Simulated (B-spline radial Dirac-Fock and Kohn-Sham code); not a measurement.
**Subshell photoionisation cross sections of Bk²⁺ against photon energy**

System: berkelium as Bk²⁺, [Rn] 5f9.

Model: Dirac-Hartree-Slater photoionisation with all multipoles and Dirac-Fock thresholds. Program: a B-spline atomic structure program. Values are in kb per electron; a dash marks an energy below the computed threshold.

```
hν (eV)     3d3/2    4p1/2     4f5/2        5s     5p1/2
    687         –        –       260      14.2      10.0
    807         –        –       233      12.0      8.25
    846         –        –       218      11.4      7.86
   1060         –        –       144      8.76      6.41
   1170         –        –       117      7.72      5.87
   1610         –     9.00      53.0      4.90      4.25
   1680         –     8.97      47.2      4.60      4.06
   2890         –     6.76      9.50      2.05      2.17
   2980         –     6.58      8.62      1.96      2.08
   3740         –     5.23      4.10      1.35      1.52
   3980         –     4.86      3.32      1.22      1.40
   7850      7.45     1.82     0.286     0.387     0.476
  11200      2.52    0.960    0.0714     0.204     0.249
  15500     0.889    0.511    0.0190     0.111     0.131
  27300     0.131    0.151   0.00170    0.0362    0.0386
  32200    0.0734    0.104  0.000826    0.0258    0.0264
  67100   0.00519   0.0171  3.13e-05   0.00527   0.00435
 151000  0.000265  0.00201  8.65e-07  0.000801  0.000514
```

At 151000 eV the multipoles beyond E1 give 64.1 % of 3d3/2, 36.9 % of 4p1/2, 81.4 % of 4f5/2, 18.5 % of 5s, 36.8 % of 5p1/2.

Run: 6.7 s of CPU time on 1 thread of Neoverse-V1 (shared host), peak memory 0.47 GiB.
